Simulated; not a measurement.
Stepwise reaction of `C[CH2][Ga]([OH])[OH]` with hydrogen fluoride, as a gas-phase model of exchange steps in deposition or etching. ΔE in kJ/mol; ΔG adds harmonic PBE0-D4 terms to CCSD(T)/CBS, at 1 bar.

Gas-phase electronic energies from the program, PBE0-D4/def2-TZVP geometries. CCSD(T)/CBS adds triple-zeta CCSD(T) − MP2 to the extrapolated MP2 energy (def2 sets, frozen cores). This one scheme is used for every species. Functionals use def2-TZVPP. B3LYP here is the variant with VWN-RPA as its local correlation; programs differ in this. For Ga outer-core shells are correlated without core-valence functions, which leaves a few kJ/mol of doubt a bond. Scalar relativity is left out up to krypton. Each species was taken in one conformer, which may not be the lowest.

| step | reaction | PBE-D4 | B3LYP-D4 | ωB97M-V | CCSD(T)/CBS | ΔG(400 K) |
| --- | --- | --- | --- | --- | --- | --- |
| 1 | `C[CH2][Ga]([OH])[OH]` + H–F → `C[CH2][Ga]([OH])[F]` + H₂O | -30.8 | -32.4 | -32.5 | -26.4 | -26.6 |

Problem. Give the row of step 2, `C[CH2][Ga]([OH])[F]` + H–F → `C[CH2][Ga]([F])[F]` + H₂O. (Best estimate.)

Solution. Computed: 
```
step                                                  reaction  PBE-D4  B3LYP-D4  ωB97M-V  CCSD(T)/CBS  ΔG(400 K)
   2  `C[CH2][Ga]([OH])[F]` + H–F → `C[CH2][Ga]([F])[F]` + H₂O   -34.1     -36.4    -35.9        -29.3      -32.8
```

Problem. By hand: ΔE of the 2 steps together at CCSD(T)/CBS.

Solution. (-26.4) + (-29.3) = -55.7 kJ/mol, or -27.9 kJ/mol a step.

In ΔE the steps differ by no more than 2.9 kJ/mol. All are downhill at CCSD(T)/CBS. ΔG lies between -32.8 and -26.6 kJ/mol a step. PBE-D4 differs from CCSD(T)/CBS by -4.8 to -4.4 kJ/mol a step. Isolated molecules leave out the surface, adducts and barriers. Largest T1 diagnostic: 0.013.

Wall-clock times of runs on species here (2 to 12 atoms): PBE-D4/def2-TZVPP single point (5 runs), 0.2 to 2.9 s each; B3LYP-D4/def2-TZVPP single point (5 runs), 0.25 to 6 s each; PBE0-D4/def2-TZVP relaxation (5 runs), 0.76 s to 3 min each; CCSD(T)/def2-TZVPP single point (5 runs), 0.25 s to 5.4 min each. They ran on 2 to 4 threads of Arm Neoverse V1 or Arm Neoverse V2 (where recorded). Some hosts were shared, so the times are rough. The program was a development build.
